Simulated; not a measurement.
C3H9ITi⁻, that is TiIMe3 with one electron more. The state is a doublet with charge -1. Geometry PBE-D4/def2-SVP, that of the neutral singlet; atoms count from 1.

```xyz
14

Ti   -0.468   -0.243    0.165
I    -2.665   -1.385    0.937
C    -0.285    1.646    0.948
H    -1.161    2.266    0.660
H     0.645    2.105    0.543
H    -0.220    1.591    2.056
C    -0.387   -0.069   -1.879
H    -0.437   -1.075   -2.349
H     0.573    0.422   -2.152
H    -1.237    0.549   -2.241
C     1.184   -1.311    0.752
H     1.174   -2.316    0.277
H     1.193   -1.424    1.857
H     2.091   -0.755    0.427
```

In the def2 sets I takes a core potential; there is no spin–orbit coupling. The highest occupied level of the charge -1 doublet lies above zero (up to 0.12 eV). By energy differences its removal costs 1.13 eV (vertical, to the charge 0 singlet, at PBE0-D4/def2-TZVPD); a positive level beside a positive removal energy at the same level points to self-interaction error.

(1) Estimate the Mulliken populations from the PBE0/def2-TZVPD orbitals of the program.

(2) Where does the spin sit?

(3) And the Mayer bond orders between bonded heavy atoms (over 0.3)?

Answers

(1) 
```
atom  charge (e)  spin (α − β)  d electrons
 Ti1        0.46          1.11         2.35
  I2       -0.57          0.00            –
  C3       -0.95         -0.04            –
  H4        0.22          0.00            –
  H5        0.22         -0.01            –
  H6        0.22          0.01            –
  C7       -0.96         -0.03            –
  H8        0.22          0.01            –
  H9        0.23          0.00            –
 H10        0.21         -0.01            –
 C11       -0.95         -0.04            –
 H12        0.22          0.00            –
 H13        0.21         -0.01            –
 H14        0.23          0.00            –
```
Mulliken values and Mayer orders depend strongly on the basis. With diffuse functions, as here, like atoms can get unlike values, and bond orders can come out too low or too high.

(2) Summed by element: Ti 1.11, I 0.00, C -0.11, H 0.00, of 1 unpaired in all. Largest on single atoms: Ti1 1.11, C3 -0.04, C11 -0.04.

(3) Ti1–I2 0.76 (2.59 Å); Ti1–C3 0.89 (2.05 Å); Ti1–C7 0.89 (2.05 Å); Ti1–C11 0.89 (2.05 Å).
